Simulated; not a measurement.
Input (RI-MP2/def2-TZVPP):
A basis named .json is the Basis Set Exchange file of that set.

Input:
```yaml
crystal:
  periodic: [false, false, false]
  atoms:
    - {symbol: C, position_ang: [-0.00000000, -0.00000000, -0.76527862]}
    - {symbol: F, position_ang: [0.00000000, 0.00000000, 0.51018575]}
basis:
  gaussian:
    orbitals: def2-TZVPP
    fitting: {mean_field: def2-universal-jkfit, correlation: def2-TZVPP-RIFIT.json}
magnetization: {spin_polarized: true, initial_magnetization: 1}
correlation: {method: mp2, electrons: outside_noble_gas}
```

End of the output:

```
integrals: 0.01 GiB planned
152 factors; integrals over basis functions are off by at most 1.6e0 eV
152 factors; integrals over basis functions are off by at most 5.4e-1 eV
mean field: 0.07 GiB planned
mean field evaluation 1: about -3733.3233 eV, gradient 1.3e1 eV
mean field evaluation 2: about -3734.0369 eV, gradient 6.9e0 eV
mean field evaluation 4: about -3734.2618 eV, gradient 8.3e-1 eV
mean field evaluation 8: about -3734.2734 eV, gradient 1.1e-6 eV
mean field evaluation 16: about -3734.2669 eV, gradient 2.6e-1 eV
mean field -3734.27342269 eV, -137.2320171023 hartree, gradient 1.1e-6 eV, S^2 0.762172; 4 other end points of the search recorded, 0 dependent functions left out
2 core orbitals not correlated
reference -3734.27342269 eV, -137.2320171023 hartree; 6, 5 occupied and 54, 55 virtual orbitals, 152 factors
second order -9.50814012 eV of doubles, -0.00000000 eV of singles
Total energy: -3743.78156281 eV, -137.5814348068 hartree
```
